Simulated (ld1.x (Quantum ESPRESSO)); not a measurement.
## americium (Am): variants of one TM potential

Base potential:

```
Element                 : Am
Generator               : ld1.x (Quantum ESPRESSO) 7.5
Type                    : norm-conserving Troullier–Martins (Kleinman–Bylander form)
Functional              : PBE
Relativity              : scalar-relativistic
Frozen core             : [Xe] 4f14 5d10
Valence charge          : 17
Reference configuration : 5f7 6s2 6p6 6d0 7s1.75 7p0.25
Partial waves           : 6p (bound): rc 2.00 bohr; 6d (bound, empty): rc 4.00 bohr; 5f (bound): rc 1.40 bohr; 6s (bound): rc 1.30 bohr
Local potential         : the s channel
Core correction         : none
```

Occupied shells without a wave of their own: 7p, 7s. They enter only through the test configuration that unscreens the potential.

All-electron outer shells of the reference configuration (PBE, scalar-relativistic, ld1.x):

```
shell  level (eV)  outermost node (bohr)  outermost maximum (bohr)
   5p     -233.18                   0.39                      0.67
   5d     -111.58                   0.41                      0.75
   6s      -51.26                   0.73                      1.26
   6p      -23.29                   0.83                      1.52
   7s       -4.15                   1.66                      3.39
   5f       -2.95                   0.41                      0.96
   6d       -1.49                   1.01                      2.42
   7p       -1.15                   2.14                      5.12
```

Cutoffs, loose and tight: the cutoffs (Ry, on a coarse ladder) from which the occupation-weighted sum of valence levels, in a spherical-Bessel basis at the reference potential, stays within 10 and 1 mRy of its value at 400 Ry. They do not see the model core or the augmentation charge, which bear on the density cutoff. Test errors are all-electron minus pseudo excitation energies from the reference, over the configurations 5f7 6s2 6p6 6d0 7s2 7p0; 5f7 6s2 6p6 6d0 7s1 7p0; 5f7 6s2 6p6 6d0 7s0 7p0; 5f6 6s2 6p6 6d1 7s1 7p0; 5f6 6s2 6p6 6d0 7s0 7p0; 5f7 6s2 6p6 6d1 7s0 7p0; 5f6 6s2 6p6 6d0 7s2 7p0. A dash means not determined; rows that change the core or the reference have their own tests.

| change | outcome | cutoff, loose | cutoff, tight | bound ghosts | largest test error (meV) |
| --- | --- | --- | --- | --- | --- |
| base | generated | 140 Ry | 160 Ry | none | -293 |
| all radii scaled by about 0.78 (s 1.02, p 1.56, d 3.12, f 1.10 bohr) | failed: run_pseudo: Errors in PS-KS equation | – | – | – | – |
| all radii scaled by about 0.84 (s 1.08, p 1.68, d 3.36, f 1.18 bohr) | failed: run_pseudo: Errors in PS-KS equation | – | – | – | – |
| all radii scaled by about 0.89 (s 1.16, p 1.78, d 3.58, f 1.26 bohr) | failed: the pseudo-atom did not reach self-consistency | – | – | – | – |
| all radii scaled by about 1.14 (s 1.48, p 2.28, d 4.56, f 1.60 bohr) | generated | 110 Ry | 140 Ry | none | -264 |
| all radii scaled by about 1.23 (s 1.60, p 2.46, d 4.92, f 1.72 bohr) | generated | 100 Ry | 140 Ry | none | -426 |
| all radii scaled by about 1.29 (s 1.68, p 2.58, d 5.16, f 1.80 bohr) | generated | 100 Ry | 140 Ry | none | -656 |

(1) What comes out with this change to the base: all radii scaled by about 1.39 (s 1.80, p 2.78, d 5.54, f 1.94 bohr)?

(2) What comes out with this change to the base: all radii scaled by about 1.06 (s 1.38, p 2.12, d 4.26, f 1.50 bohr)?

Results:

(1) outcome: generated, misses its reference levels by 0.28 eV; cutoff, loose: 90 Ry; cutoff, tight: 140 Ry; bound ghosts: none; largest test error (meV): -1288.

(2) outcome: generated; cutoff, loose: 120 Ry; cutoff, tight: 140 Ry; bound ghosts: none; largest test error (meV): -248.

Reading the sweep of the scale of all radii (base = 1) (base included, trends over the rows without a ghost): The loose cutoff falls from 140 Ry at 1 to 90 Ry at 1.39. A larger radius leaves more room for a smooth pseudo-wave, so fewer plane waves are needed; a smaller one forces it to follow the all-electron wave where it bends sharply. The median size of the test errors (rows with all tests solved) rises from 103.0 meV at 1 to 532.7 meV at 1.39. More of the atom is replaced by a form fitted at one configuration, so other configurations suffer as the radius grows. The generation fails at 0.78, 0.84, 0.89.

Cost: 9 timed runs behind this (3 unconverged or failed) lasted 0.7 to 3.9 s of wall time each (median 2.7 s), on one thread (processor not recorded).
